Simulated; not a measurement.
Molecular dynamics of GaH3O2

The input (input.yaml):

```yaml
crystal:
  periodic: [false, false, false]
  atoms:
    - { symbol: Ga, position_ang: [-0.095261, 1.017331, -0.042371] }
    - { symbol: O, position_ang: [0.475389, -0.937999, 0.327268] }
    - { symbol: O, position_ang: [-0.455923, 0.241543, -1.524326] }
    - { symbol: H, position_ang: [0.047107, -0.822457, -0.70186] }
    - { symbol: H, position_ang: [0.085212, 2.048603, 1.080253] }
    - { symbol: H, position_ang: [-0.056425, -1.54692, 0.861135] }
magnetization:
  spin_polarized: true
basis:
  gaussian: { orbitals: def2-SVP }
hamiltonian:
  xc: b3lyp
md:
  timestep: 0.5
  n_steps: 200
  ensemble: nve
  temperature: 300.0
  initial_velocities: maxwell_boltzmann
  seed: 6216
```

Run as:

```bash
$ dft run input.yaml --threads 2 --pin off --max-ram 3072MiB --backend cpu --events-out ev --progress --plain --runs-dir out
```

It starts at the highest image of a converged band. Of that band: The profile has 2 maxima (images 2, 7) with wells between them (image 3): this band takes more than one step, which may be the mechanism or a detour left from its start path. A vibrational analysis at the climbing image gives one clearly imaginary mode, 785i cm⁻¹: a first-order saddle point.

Output, in part (one step line in 4, the closing report, with atoms numbered from 0):

```
md step     0: t =     0.00 fs  T =   300.0 K  F+E_penalty+E_count = -56511.71790482 eV  E_kin = 0.155112 eV  conserved = -56511.56279283 eV  (28 SCF iters)
md step     4: t =     2.00 fs  T =   228.8 K  F+E_penalty+E_count = -56511.68032390 eV  E_kin = 0.118286 eV  conserved = -56511.56203743 eV  (30 SCF iters)
md step     8: t =     4.00 fs  T =   235.2 K  F+E_penalty+E_count = -56511.68369639 eV  E_kin = 0.121628 eV  conserved = -56511.56206867 eV  (30 SCF iters)
md step    12: t =     6.00 fs  T =   376.5 K  F+E_penalty+E_count = -56511.75628862 eV  E_kin = 0.194687 eV  conserved = -56511.56160141 eV  (29 SCF iters)
md step    16: t =     8.00 fs  T =   793.4 K  F+E_penalty+E_count = -56511.97310782 eV  E_kin = 0.410204 eV  conserved = -56511.56290421 eV  (27 SCF iters)
md step    20: t =    10.00 fs  T =   966.5 K  F+E_penalty+E_count = -56512.06441594 eV  E_kin = 0.499723 eV  conserved = -56511.56469337 eV  (26 SCF iters)
md step    24: t =    12.00 fs  T =  1022.0 K  F+E_penalty+E_count = -56512.09107867 eV  E_kin = 0.528404 eV  conserved = -56511.56267473 eV  (26 SCF iters)
md step    28: t =    14.00 fs  T =  1251.0 K  F+E_penalty+E_count = -56512.21108010 eV  E_kin = 0.646804 eV  conserved = -56511.56427588 eV  (26 SCF iters)
md step    32: t =    16.00 fs  T =  1111.3 K  F+E_penalty+E_count = -56512.13542429 eV  E_kin = 0.574611 eV  conserved = -56511.56081358 eV  (26 SCF iters)
md step    36: t =    18.00 fs  T =  1750.6 K  F+E_penalty+E_count = -56512.47099803 eV  E_kin = 0.905106 eV  conserved = -56511.56589165 eV  (29 SCF iters)
md step    40: t =    20.00 fs  T =  1614.7 K  F+E_penalty+E_count = -56512.39433317 eV  E_kin = 0.834877 eV  conserved = -56511.55945655 eV  (29 SCF iters)
md step    44: t =    22.00 fs  T =  2381.5 K  F+E_penalty+E_count = -56512.79951346 eV  E_kin = 1.231322 eV  conserved = -56511.56819171 eV  (27 SCF iters)
md step    48: t =    24.00 fs  T =  2390.1 K  F+E_penalty+E_count = -56512.79738643 eV  E_kin = 1.235785 eV  conserved = -56511.56160109 eV  (27 SCF iters)
md step    52: t =    26.00 fs  T =  2738.7 K  F+E_penalty+E_count = -56512.97900438 eV  E_kin = 1.416036 eV  conserved = -56511.56296881 eV  (26 SCF iters)
md step    56: t =    28.00 fs  T =  2993.7 K  F+E_penalty+E_count = -56513.11523960 eV  E_kin = 1.547838 eV  conserved = -56511.56740204 eV  (27 SCF iters)
md step    60: t =    30.00 fs  T =  2720.9 K  F+E_penalty+E_count = -56512.96927312 eV  E_kin = 1.406805 eV  conserved = -56511.56246783 eV  (27 SCF iters)
md step    64: t =    32.00 fs  T =  2811.9 K  F+E_penalty+E_count = -56513.01865883 eV  E_kin = 1.453859 eV  conserved = -56511.56479935 eV  (26 SCF iters)
md step    68: t =    34.00 fs  T =  2270.8 K  F+E_penalty+E_count = -56512.73505111 eV  E_kin = 1.174088 eV  conserved = -56511.56096310 eV  (27 SCF iters)
md step    72: t =    36.00 fs  T =  2496.9 K  F+E_penalty+E_count = -56512.85612916 eV  E_kin = 1.291016 eV  conserved = -56511.56511312 eV  (26 SCF iters)
md step    76: t =    38.00 fs  T =  2259.6 K  F+E_penalty+E_count = -56512.72775114 eV  E_kin = 1.168283 eV  conserved = -56511.55946778 eV  (26 SCF iters)
md step    80: t =    40.00 fs  T =  2896.4 K  F+E_penalty+E_count = -56513.06537723 eV  E_kin = 1.497549 eV  conserved = -56511.56782802 eV  (26 SCF iters)
md step    84: t =    42.00 fs  T =  2782.5 K  F+E_penalty+E_count = -56513.00045248 eV  E_kin = 1.438641 eV  conserved = -56511.56181182 eV  (30 SCF iters)
md step    88: t =    44.00 fs  T =  3060.2 K  F+E_penalty+E_count = -56513.14457651 eV  E_kin = 1.582251 eV  conserved = -56511.56232540 eV  (31 SCF iters)
md step    92: t =    46.00 fs  T =  3568.3 K  F+E_penalty+E_count = -56513.41263998 eV  E_kin = 1.844953 eV  conserved = -56511.56768665 eV  (28 SCF iters)
md step    96: t =    48.00 fs  T =  3371.6 K  F+E_penalty+E_count = -56513.30509530 eV  E_kin = 1.743275 eV  conserved = -56511.56182052 eV  (27 SCF iters)
md step   100: t =    50.00 fs  T =  3350.5 K  F+E_penalty+E_count = -56513.29730522 eV  E_kin = 1.732319 eV  conserved = -56511.56498581 eV  (27 SCF iters)
md step   104: t =    52.00 fs  T =  2694.4 K  F+E_penalty+E_count = -56512.95414583 eV  E_kin = 1.393130 eV  conserved = -56511.56101540 eV  (28 SCF iters)
md step   108: t =    54.00 fs  T =  2803.2 K  F+E_penalty+E_count = -56513.01612824 eV  E_kin = 1.449380 eV  conserved = -56511.56674788 eV  (28 SCF iters)
md step   112: t =    56.00 fs  T =  2087.0 K  F+E_penalty+E_count = -56512.63716649 eV  E_kin = 1.079077 eV  conserved = -56511.55808917 eV  (27 SCF iters)
md step   116: t =    58.00 fs  T =  2254.8 K  F+E_penalty+E_count = -56512.73388689 eV  E_kin = 1.165846 eV  conserved = -56511.56804137 eV  (28 SCF iters)
md step   120: t =    60.00 fs  T =  1551.6 K  F+E_penalty+E_count = -56512.36287436 eV  E_kin = 0.802259 eV  conserved = -56511.56061584 eV  (28 SCF iters)
md step   124: t =    62.00 fs  T =  1677.0 K  F+E_penalty+E_count = -56512.43131478 eV  E_kin = 0.867064 eV  conserved = -56511.56425099 eV  (29 SCF iters)
md step   128: t =    64.00 fs  T =  1423.8 K  F+E_penalty+E_count = -56512.29808666 eV  E_kin = 0.736175 eV  conserved = -56511.56191158 eV  (30 SCF iters)
md step   132: t =    66.00 fs  T =  1739.8 K  F+E_penalty+E_count = -56512.46791814 eV  E_kin = 0.899558 eV  conserved = -56511.56835999 eV  (29 SCF iters)
md step   136: t =    68.00 fs  T =  1458.6 K  F+E_penalty+E_count = -56512.31583786 eV  E_kin = 0.754176 eV  conserved = -56511.56166188 eV  (30 SCF iters)
md step   140: t =    70.00 fs  T =  1502.4 K  F+E_penalty+E_count = -56512.33888770 eV  E_kin = 0.776775 eV  conserved = -56511.56211251 eV  (30 SCF iters)
md step   144: t =    72.00 fs  T =  1826.1 K  F+E_penalty+E_count = -56512.51152410 eV  E_kin = 0.944175 eV  conserved = -56511.56734937 eV  (31 SCF iters)
md step   148: t =    74.00 fs  T =  1597.0 K  F+E_penalty+E_count = -56512.38719890 eV  E_kin = 0.825693 eV  conserved = -56511.56150599 eV  (30 SCF iters)
md step   152: t =    76.00 fs  T =  1790.3 K  F+E_penalty+E_count = -56512.49056075 eV  E_kin = 0.925647 eV  conserved = -56511.56491361 eV  (29 SCF iters)
md step   156: t =    78.00 fs  T =  1349.0 K  F+E_penalty+E_count = -56512.25857202 eV  E_kin = 0.697512 eV  conserved = -56511.56106000 eV  (30 SCF iters)
md step   160: t =    80.00 fs  T =  1616.7 K  F+E_penalty+E_count = -56512.40115459 eV  E_kin = 0.835920 eV  conserved = -56511.56523458 eV  (27 SCF iters)
md step   164: t =    82.00 fs  T =  1209.6 K  F+E_penalty+E_count = -56512.18616887 eV  E_kin = 0.625391 eV  conserved = -56511.56077776 eV  (29 SCF iters)
md step   168: t =    84.00 fs  T =  1439.5 K  F+E_penalty+E_count = -56512.31220322 eV  E_kin = 0.744281 eV  conserved = -56511.56792250 eV  (30 SCF iters)
md step   172: t =    86.00 fs  T =   981.7 K  F+E_penalty+E_count = -56512.06948942 eV  E_kin = 0.507583 eV  conserved = -56511.56190643 eV  (30 SCF iters)
md step   176: t =    88.00 fs  T =   824.9 K  F+E_penalty+E_count = -56511.98823989 eV  E_kin = 0.426517 eV  conserved = -56511.56172289 eV  (29 SCF iters)
md step   180: t =    90.00 fs  T =  1158.0 K  F+E_penalty+E_count = -56512.16560032 eV  E_kin = 0.598708 eV  conserved = -56511.56689203 eV  (29 SCF iters)
md step   184: t =    92.00 fs  T =   982.7 K  F+E_penalty+E_count = -56512.06806226 eV  E_kin = 0.508077 eV  conserved = -56511.55998513 eV  (29 SCF iters)
md step   188: t =    94.00 fs  T =  1434.6 K  F+E_penalty+E_count = -56512.30712511 eV  E_kin = 0.741742 eV  conserved = -56511.56538291 eV  (27 SCF iters)
md step   192: t =    96.00 fs  T =  1282.3 K  F+E_penalty+E_count = -56512.22406114 eV  E_kin = 0.662978 eV  conserved = -56511.56108295 eV  (27 SCF iters)
md step   196: t =    98.00 fs  T =  1901.4 K  F+E_penalty+E_count = -56512.54827218 eV  E_kin = 0.983078 eV  conserved = -56511.56519379 eV  (27 SCF iters)
md step   200: t =   100.00 fs  T =  1812.7 K  F+E_penalty+E_count = -56512.49884664 eV  E_kin = 0.937233 eV  conserved = -56511.56161384 eV  (27 SCF iters)
Total energy: -56512.49906007 eV, -2076.7960349100 hartree
Atom 0 at    -0.045096     0.663212    -0.154951 Å, force    -0.060149     2.128197     0.163218 eV/Å
Atom 1 at     0.530660    -0.418613     1.119667 Å, force    -0.004850    -0.753149     0.781642 eV/Å
Atom 2 at    -0.703698     1.051037    -1.734471 Å, force     1.336859     1.546747     4.525451 eV/Å
Atom 3 at    -0.941734     0.773250    -2.536710 Å, force    -1.407591    -2.358363    -4.926261 eV/Å
Atom 4 at     0.080057     2.138831     0.408129 Å, force     0.011008     0.042061     0.177238 eV/Å
Atom 5 at     0.523124     0.169435     1.913667 Å, force     0.124724    -0.605493    -0.721288 eV/Å
Dipole moment:    -0.100345    -0.161833    -0.154401 e Å
```

The run went to its last step. The conserved energy stayed within 0.98 meV per atom of its start (net change 0.2 meV per atom), so the integration is sound. The kinetic energy rose, since the run started high on the potential surface and went downhill. A run of 0.1 ps of so small a system gives no equilibrium averages. The orbitals were unrestricted but ended closed-shell.

Between its relaxed ends the band would form O2–H4 and break O3–H4. These pairs go: O2–H4 1.12 → 4.12 Å, O3–H4 1.44 → 0.88 Å. In the last frame they stand as before the step (other bonds may differ from the relaxed reactants and products). It ends as one piece, GaH3O2. Pairs count as bonded within 1.25 times the sum of covalent radii (0.12 Å more for H–H).

Last frame:

```xyz
6
Properties=species:S:1:pos:R:3
Ga -0.045 0.663 -0.155
O 0.531 -0.419 1.120
O -0.704 1.051 -1.734
H -0.942 0.773 -2.537
H 0.080 2.139 0.408
H 0.523 0.169 1.914
```

Time of the run: 3.6 min on 2 threads of Intel(R) Xeon(R) 6975P-C (Granite Rapids), with other jobs on the host, peak memory 0.26 GiB.
